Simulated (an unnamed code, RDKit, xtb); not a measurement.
Species: tribromo(chloro)silane, sum formula SiBr3Cl (charge 0, singlet). SMILES: Cl[Si](Br)(Br)Br

Atoms: Cl1, Si2, Br3, Br4, Br5. Bonds: Cl1-Si2, Si2-Br3, Si2-Br4, Si2-Br5.

Optimised bond lengths (Å) and angles (degrees) at several levels: GFN-FF with xtb; MMFF94 with RDKit; UFF with RDKit; GFN1-xTB with xtb; GFN2-xTB with xtb; B3LYP-D3(BJ)/def2-TZVP with the unnamed code.

```json
[
 {"coordinate": "Cl1-Si2", "GFN-FF": "2.086", "MMFF94": "2.047", "UFF": "2.094", "GFN1-xTB": "2.019", "GFN2-xTB": "2.006", "B3LYP-D3(BJ)/def2-TZVP": "2.038"},
 {"coordinate": "Si2-Br3", "GFN-FF": "2.228", "MMFF94": "2.210", "UFF": "2.255", "GFN1-xTB": "2.253", "GFN2-xTB": "2.204", "B3LYP-D3(BJ)/def2-TZVP": "2.207"},
 {"coordinate": "Cl1-Si2-Br3", "GFN-FF": "105.0", "MMFF94": "109.5", "UFF": "109.5", "GFN1-xTB": "109.8", "GFN2-xTB": "111.9", "B3LYP-D3(BJ)/def2-TZVP": "109.2"},
 {"coordinate": "Br3-Si2-Br4", "GFN-FF": "113.6", "MMFF94": "109.5", "UFF": "109.5", "GFN1-xTB": "109.2", "GFN2-xTB": "106.9", "B3LYP-D3(BJ)/def2-TZVP": "109.7"}
]
```
